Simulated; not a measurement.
Correlation energies from several functionals, in hartree. Species: Yb2+ [Xe] 4f14; Ra [Rn] 7s2; Te4+ [Kr] 4d10 5s2; Ge2+ [Ar] 3d10 4s2; Be2+ [He]. Calculated with a radial shooting solver on a logarithmic mesh with Libxc functionals: non-relativistic Kohn-Sham, LDA (Slater exchange, Perdew-Wang correlation), spin-polarised, spherical densities, point nucleus. Every spin shell is full or empty, so the densities are truly spherical. Functionals are evaluated on that one density, not self-consistently.

functional     Yb2+       Ra     Te4+     Ge2+       Be2+
PW92        -7.0467  -9.1831  -4.7781  -2.7674   -0.14967
PZ          -7.0499  -9.1943  -4.7773  -2.7639   -0.14894
Chachiyo    -6.9663  -9.0857  -4.7184  -2.7269   -0.14643
PBEsol      -4.5939  -6.0712  -2.9921  -1.6681  -0.058176
P86         -4.6053  -6.1078  -2.9992  -1.6553  -0.048015
OP (B88)    -3.6195  -4.6612  -2.4462  -1.4267  -0.065675
r2SCAN      -4.1678  -5.4914  -2.6562  -1.4816  -0.041486
B95         -5.0830  -6.7585  -3.2652  -1.7613  -0.055595

Time and hardware: 5 timed runs behind this took 0.11 to 0.42 s of wall time each (median 0.29 s), on one thread (processor not recorded).
